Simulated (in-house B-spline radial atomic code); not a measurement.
Configurations of Cf+, with energies counted from [Rn] 5f10 7s1. Level of theory: Dirac-Hartree-Fock, average of configuration, Fermi nucleus of rms radius 5.84348 fm; calculated with a B-spline radial code for spherical atoms. Energies include first-order Breit, QED and recoil terms.

Occupations are held fixed; configurations that lie above the ionisation limit could autoionise.

```json
{"configuration": "[Rn] 5f9 7s2", "E - E(ref) (eV)": "1.5382", "highest orbital": "7s1/2", "its <r> (bohr)": "3.549"}
{"configuration": "[Rn] 5f10 8d1", "E - E(ref) (eV)": "8.7098", "highest orbital": "8d5/2", "its <r> (bohr)": "14.87"}
{"configuration": "[Rn] 5f10 10s1", "E - E(ref) (eV)": "9.2789", "highest orbital": "10s1/2", "its <r> (bohr)": "20.92"}
{"configuration": "[Rn] 5f9 7s1 10p1", "E - E(ref) (eV)": "12.081", "highest orbital": "10p3/2", "its <r> (bohr)": "24.09"}
{"configuration": "[Xe] 4f14 5d10 5f10 6s2 6p5 7s1 7d1", "E - E(ref) (eV)": "32.297", "highest orbital": "7d5/2", "its <r> (bohr)": "8.119"}
{"configuration": "[Xe] 4f14 5d10 5f10 6s2 6p5 7s1 11d1", "E - E(ref) (eV)": "35.737", "highest orbital": "11d5/2", "its <r> (bohr)": "41.83"}
{"configuration": "[Xe] 4f14 5d10 5f10 6s2 6p5 7s1 11g1", "E - E(ref) (eV)": "36.235", "highest orbital": "11g7/2", "its <r> (bohr)": "85.64"}
{"configuration": "[Xe] 4f14 5d9 5f10 6s2 6p6 7s1 8p1", "E - E(ref) (eV)": "140.94", "highest orbital": "8p3/2", "its <r> (bohr)": "9.865"}
{"configuration": "[Xe] 4f14 5d9 5f10 6s2 6p6 7s1 9p1", "E - E(ref) (eV)": "142.57", "highest orbital": "9p3/2", "its <r> (bohr)": "16.22"}
{"configuration": "[Xe] 4f14 5d9 5f10 6s2 6p6 7s1 9g1", "E - E(ref) (eV)": "144.42", "highest orbital": "9g7/2", "its <r> (bohr)": "55.67"}
```

(1) Order these further configurations by energy, lowest first.
A. [Xe] 4f14 5d10 5f10 6s2 6p5 7s2
B. [Rn] 5f10 7g1
C. [Rn] 5f10 6g1
D. [Rn] 5f9 7s1 11g1
E. [Xe] 4f14 5d9 5f10 6s2 6p6 7s2

(2) How far above the reference does [Xe] 4f14 5d10 5f10 6s2 6p5 7s1 8d1 lie?

(3) How far above the reference does [Rn] 5f9 7s1 8d1 lie?

(4) How far above the reference does [Rn] 5f10 11g1 lie?

## Answers

(1) C (9.725 eV), B (10.126 eV), D (13.33 eV), A (24.563 eV), E (132.82 eV).

(2) 34.059 eV; its least bound orbital is 8d5/2 with <r> = 14.33 bohr.

(3) 11.135 eV; its least bound orbital is 8d5/2 with <r> = 14.23 bohr.

(4) 10.787 eV; its least bound orbital is 11g7/2 with <r> = 85.73 bohr.

Timing: 21 timed runs behind this took 2.2 to 12 s of wall time each (median 4.5 s), on one thread (processor not recorded).
